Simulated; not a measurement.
`C[N](C)[GaH][Br]` + `NBO` → `[OH][GaH][Br]` + `CN(C)BN`  (redistribution)

Calculated with an electronic-structure code (gas phase, PBE0-D4/def2-TZVP geometries, no zero-point term in ΔE). CCSD(T)/CBS adds triple-zeta CCSD(T) − MP2 to the extrapolated MP2 energy (def2 sets, frozen cores). This one scheme is used for every species. For Br, Ga outer-core shells are correlated without core-valence functions, which leaves a few kJ/mol of doubt a bond. Scalar relativity is left out up to krypton. Each species was taken in one conformer, which may not be the lowest.

```tsv
species	CCSD(T)/CBS(def2) energy (Eh)
`C[N](C)[GaH][Br]`	-4632.34123
`NBO`	-157.17416
`[OH][GaH][Br]`	-4573.71961
`CN(C)BN`	-215.79289
```

(1) Work out ΔE.

Largest T1 diagnostic among the species: 0.012.

Results:

(1) ΔE = (-4573.71961) + (-215.79289) − (-4632.34123) − (-157.17416) = 0.00289 Eh = +7.6 kJ/mol.

In def2-TZVPP, CCSD(T) changes the Hartree–Fock value by +4.5 kJ/mol (the triples alone add +0.4 kJ/mol) and MP2 changes it by +4.5 kJ/mol. At CCSD(T), def2-SVP lies +7.0 kJ/mol from the extrapolated value and def2-TZVPP −0.8 kJ/mol.

Wall-clock times of runs on species here: PBE0-D4/def2-TZVP vibrational analysis (3 runs), 62 s to 3 min each. They ran on 2 to 4 threads (processor not recorded). Development build of the program.
